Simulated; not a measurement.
Values are calculated unless marked as measured or tabulated.
Species: Ir V. Configuration: [Kr] 4d10 4f14 5s1 5p6 5d5 6p1 (not the ground configuration). Code: a radial shooting solver on a logarithmic mesh with Libxc functionals. Model: scalar-relativistic Kohn-Sham, r2SCAN, spin-polarised, spherical densities, finite nucleus; open shells are filled with parallel spins first (spin-orbit coupling, left out, can overturn this in heavy ions); meta-GGA in the generalised Kohn-Sham scheme; Fermi nuclear charge, rms radius 5.4032 fm.

Normalised radial functions P(r) = r R(r), r in bohr:

```
   r/bohr * 5d down (the largest magnitude, 0.948, reaches the edge; | marks zero)
0.0006514                             *
0.0008758                             *
 0.001187                             *
 0.001596                             *
 0.002163                             *
 0.002908                             *
  0.00391                             *
 0.005299                             *
 0.007124                             *
 0.009655                             *
  0.01298                             *
  0.01745                             *
  0.02365                             |*
   0.0318                             | *
   0.0431                             |  *
  0.05794                             |    *
   0.0779                             |       *
   0.1056                             |        *
   0.1419                             |      *
   0.1924                             |*
   0.2586                     *       |
   0.3477                *            |
   0.4713                    *        |
   0.6336                             |   *
   0.8587                             |                   *
    1.155                             |                          *
    1.552                             |                       *
    2.104                             |             *
    2.828                             |     *
    3.833                             |*
    5.153                             *
    6.929                             *
```

5d down (empty): eigenvalue -51.878 eV, 2 radial nodes at r = 0.200, 0.582 bohr, <r> = 1.42 bohr, 90 % of the charge inside 2.11 bohr.

The calculation behind this took 0.36 s (wall time) on one thread (processor not recorded).
